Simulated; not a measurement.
Species: Ni+. Configuration: [Ar] 3d9 (the NIST ground configuration). Calculated with a radial shooting solver on a logarithmic mesh with Libxc functionals: non-relativistic Kohn-Sham, XLYP, spin-unpolarised, spherical densities, point nucleus.

Unscreened Slater integrals over Kohn-Sham orbitals (hartree). Empty in this configuration: 4s.

integral       value
F0(3d,3d)    0.88969
F2(3d,3d)    0.39393
F4(3d,3d)    0.24195
F0(3d,3p)     1.0003
F2(3d,3p)    0.45809
G1(3d,3p)    0.56643
G3(3d,3p)    0.33995
F0(3d,3s)     1.0189
G2(3d,3s)    0.42470
F0(3d,2p)     1.2932
F2(3d,2p)    0.23684
G1(3d,2p)    0.17488
G3(3d,2p)   0.099366
F0(3d,4s)    0.41897
G2(3d,4s)   0.055361
F0(3p,3p)     1.1468
F2(3p,3p)    0.57104
F0(3p,3s)     1.1704
G1(3p,3s)    0.77340
F0(3p,2p)     1.5644
F2(3p,2p)    0.30893
G0(3p,2p)    0.11861
G2(3p,2p)    0.12487
F0(3p,4s)    0.43134
G1(3p,4s)   0.022225
F0(3s,3s)     1.1962
F0(3s,2p)     1.5966
G1(3s,2p)    0.12924
F0(3s,4s)    0.43263
G0(3s,4s)   0.015923
F0(2p,2p)     4.2162
F2(2p,2p)     1.9913
F0(2p,4s)    0.45554
G1(2p,4s)  0.0077398
F0(4s,4s)    0.33185

Derived for the open shells (J is the average intra-shell exchange parameter used in DFT+U). 3d: Racah B = F2/49 - 5 F4/441 = 0.005296 hartree, C = 35 F4/441 = 0.01920 hartree, C/B = 3.63, F4/F2 = 0.614, J = (F2 + F4)/14 = 0.04542 hartree.

Time and hardware: the run behind this needed 0.09 s on one thread (processor not recorded).
